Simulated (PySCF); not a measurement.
Intended: H₇GeNSSi (SMILES N[SiH2][S][GeH3]), singlet, at a GFN2-xTB geometry, TPSS/6-31G (PySCF).

The PySCF input:
```python
from pyscf import gto, scf, dft

mol = gto.M(
    atom='''
Si   -1.438401   -0.987269   -0.776589
N    -2.380687   -0.663982    0.620328
S     0.118289    0.488473   -1.191277
Ge    1.204482    0.412841    0.701702
H    -2.285642   -0.871040   -1.947909
H    -0.773768   -2.262759   -0.542871
H    -3.031462    0.105726    0.608781
H    -1.960313   -0.744288    1.533754
H     2.450988    1.226221    0.551004
H     1.569381   -0.995569    1.091552
H     0.397192    0.984893    1.841619
''',
    basis='6-31g',
    charge=0,
    spin=0,
    verbose=4,
)

mf = dft.RKS(mol)
mf.xc = ',tpss'
mf.kernel()
```

The log (banner, timings and long lists left out):

```
cycle= 29 E= -2389.28905438495  delta_E= -23.9  |g|= 3.94  |ddm|= 78.5
  HOMO = -1.0726156949922  LUMO = -0.963643312613959  gap/eV = 2.96529
cycle= 30 E= -2339.8888243147  delta_E= 49.4  |g|= 8.36  |ddm|= 89.8
  HOMO = -0.954728538699486  LUMO = -0.944977124580749  gap/eV = 0.26535
cycle= 31 E= -2359.9145117079  delta_E=  -20  |g|= 8.82  |ddm|= 38.9
  HOMO = -0.887797353596516  LUMO = -0.870276734547042  gap/eV = 0.47676
cycle= 32 E= -2360.81455180586  delta_E= -0.9  |g|= 8.91  |ddm|= 3.97
  HOMO = -0.890817612678791  LUMO = -0.876457611823357  gap/eV = 0.39076
cycle= 33 E= -2360.68129342393  delta_E= 0.133  |g|= 8.91  |ddm|= 0.69
  HOMO = -0.955734944740986  LUMO = -0.920151379714133  gap/eV = 0.96828
cycle= 34 E= -2351.42127888566  delta_E= 9.26  |g|= 8.74  |ddm|= 27.9
  HOMO = -0.934255573221373  LUMO = -0.931789532265252  gap/eV = 0.06710
cycle= 35 E= -2356.91890179647  delta_E= -5.5  |g|=  9.9  |ddm|= 18.6
  HOMO = -0.952059299113749  LUMO = -0.928005517927044  gap/eV = 0.65454
cycle= 36 E= -2361.12356754376  delta_E= -4.2  |g|= 8.82  |ddm|= 12.6
  HOMO = -0.926067391991133  LUMO = -0.887312341754358  gap/eV = 1.05458
cycle= 37 E= -2361.64604438124  delta_E= -0.522  |g|=  8.8  |ddm|= 1.55
  HOMO = -2.4550092837132  LUMO = -2.1918323161914  gap/eV = 7.16141
cycle= 38 E= -2389.7578447034  delta_E= -28.1  |g|= 3.65  |ddm|= 72.6
  HOMO = -1.01895141446498  LUMO = -0.91145296103919  gap/eV = 2.92518
cycle= 39 E= -2339.92146222626  delta_E= 49.8  |g|= 8.31  |ddm|= 90.1
  HOMO = -0.969367448289702  LUMO = -0.891390483553739  gap/eV = 2.12186
cycle= 40 E= -2350.46412703906  delta_E= -10.5  |g|= 8.63  |ddm|= 25.4
  HOMO = -1.01998075630485  LUMO = -0.961676381613204  gap/eV = 1.58654
cycle= 41 E= -2350.19227958211  delta_E= 0.272  |g|= 8.59  |ddm|= 2.46
  HOMO = -0.99559540620651  LUMO = -0.94873345946402  gap/eV = 1.27518
cycle= 42 E= -2350.09222761703  delta_E=  0.1  |g|=  8.6  |ddm|= 1.59
  HOMO = -0.982370315666779  LUMO = -0.961327406335469  gap/eV = 0.57261
cycle= 43 E= -2349.19414076218  delta_E= 0.898  |g|= 8.81  |ddm|= 4.51
  HOMO = -1.00494006857497  LUMO = -0.944919594320872  gap/eV = 1.63324
cycle= 44 E= -2350.16571672383  delta_E= -0.972  |g|= 8.61  |ddm|= 5.21
  HOMO = -1.00615573089378  LUMO = -0.944349161701702  gap/eV = 1.68184
cycle= 45 E= -2350.12133689325  delta_E= 0.0444  |g|= 8.62  |ddm|= 0.534
  HOMO = -1.00666340103435  LUMO = -0.962663739614552  gap/eV = 1.19729
cycle= 46 E= -2350.94764618561  delta_E= -0.826  |g|=  8.7  |ddm|= 5.03
  HOMO = -2.54596338807488  LUMO = -2.37857142274557  gap/eV = 4.55497
cycle= 47 E= -2390.80669273192  delta_E= -39.9  |g|= 4.14  |ddm|= 83.3
  HOMO = -0.832238808659614  LUMO = -0.815865983030037  gap/eV = 0.44553
cycle= 48 E= -2351.80657604395  delta_E=   39  |g|= 9.42  |ddm|= 82.2
  HOMO = -0.813248066054113  LUMO = -0.803060764320955  gap/eV = 0.27721
cycle= 49 E= -2351.82504606906  delta_E= -0.0185  |g|= 8.82  |ddm|= 19.5
  HOMO = -0.805275938069389  LUMO = -0.795877580512677  gap/eV = 0.25574
cycle= 50 E= -2351.94572467805  delta_E= -0.121  |g|= 8.85  |ddm|=  1.6
SCF not converged.
SCF energy = -2351.94572467805
```

Problem. Why isn't this the intended calculation, and what should change?

Solution. A comma was put ahead of the name, which keeps the correlation part alone. The run doesn't converge: `SCF not converged.`. Mend: 'tpss'.
```diff
 mf = dft.RKS(mol)
-mf.xc = ',tpss'
+mf.xc = 'tpss'
 mf.kernel()
```
The mended run converges to -2823.24880 Eh.
